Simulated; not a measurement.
Values are calculated unless marked as measured or tabulated.
Mt I, 109 electrons, occupied as [Hg] 5f14 6p4 6d9 7s2 (a chosen configuration; the ground configuration is not known).

Level of theory: scalar-relativistic Kohn-Sham, LDA (Slater exchange, VWN5 correlation), spin-polarised, spherical densities, finite nucleus; open shells are filled with parallel spins first (spin-orbit coupling, left out, can overturn this in heavy ions); Fermi nuclear charge, rms radius 6.02 fm (estimated from 0.836 A^(1/3) + 0.57 fm) (a radial shooting solver on a logarithmic mesh with Libxc functionals).

Energy parts (eV):
total: -1185478.32
kinetic: 1532581.67
electron-nucleus: -3126964.71
Hartree: 425971.36
exchange-correlation: -17066.63

Orbitals (lengths in bohr, moments of r in powers of bohr; r(max) is where P^2 peaks):
orbital  occ.  eigenvalue (eV)   <1/r>    r(max)
1s up       1        -178348.8   174.3  0.005676
1s down     1        -178348.6   174.3  0.005676
2s up       1        -35823.47   41.18   0.03621
2s down     1        -35823.33   41.18   0.03621
2p up       3        -27454.83   30.22   0.03306
2p down     3        -27454.66   30.22   0.03306
3s up       1        -9525.770   14.78    0.1043
3s down     1        -9525.654   14.78    0.1043
3p up       3        -7283.466   11.81    0.1120
3p down     3        -7283.346   11.80    0.1120
3d up       5        -5837.708   10.68   0.09254
3d down     5        -5837.583   10.68   0.09254
4s up       1        -2675.737   6.476    0.2312
4s down     1        -2675.565   6.476    0.2312
4p up       3        -1949.134   5.343    0.2565
4p down     3        -1948.955   5.343    0.2565
4d up       5        -1398.935   4.791    0.2592
4d down     5        -1398.745   4.791    0.2592
4f up       7        -875.8639   4.439    0.2188
4f down     7        -875.6834   4.439    0.2188
5s up       1        -674.5316   3.060    0.4622
5s down     1        -674.1917   3.060    0.4622
5p up       3        -434.0031   2.526    0.5264
5p down     3        -433.6522   2.526    0.5264
5d up       5        -236.4331   2.147    0.5808
5d down     5        -235.9723   2.149    0.5807
6s up       1        -117.3233   1.365    0.9298
6s down     1        -115.7657   1.369    0.9278
5f up       7         -55.2948   1.685    0.6543
6p up       3         -54.9318   1.056     1.126
5f down     7         -54.4613   1.691    0.6534
6p down     1         -53.0836   1.055     1.125
7s up       1          -9.0077  0.4901     2.208
7s down     1          -8.4756  0.4789     2.239
6d up       5          -8.1544  0.6978     1.490
6d down     4          -6.8423  0.6792     1.505
7p up       0          -1.1738  0.2797     3.464
7p down     0          -1.0803  0.2719     3.554

The highest occupied level is 6d down at -6.842 eV. The density falls to 0.001 e/bohr^3 at r = 4.46 bohr. Summed over all electrons, <r^2> = 82.00 bohr^2, which gives a Langevin (diamagnetic) susceptibility term of -64.9 x 10^-6 cm^3/mol. Spin moment in Bohr magnetons: 3. The spin density at the nucleus is -15.26 e/bohr^3 (1s -15.76, 2s 3.14, 3s 5.08, 4s 1.18, 5s 0.87, 6s -89.68, 7s 79.91). The electron density at the nucleus is 3.06e+07 e/bohr^3 (large components only).

The calculation behind this took 0.39 s (wall time) on one thread (processor not recorded).
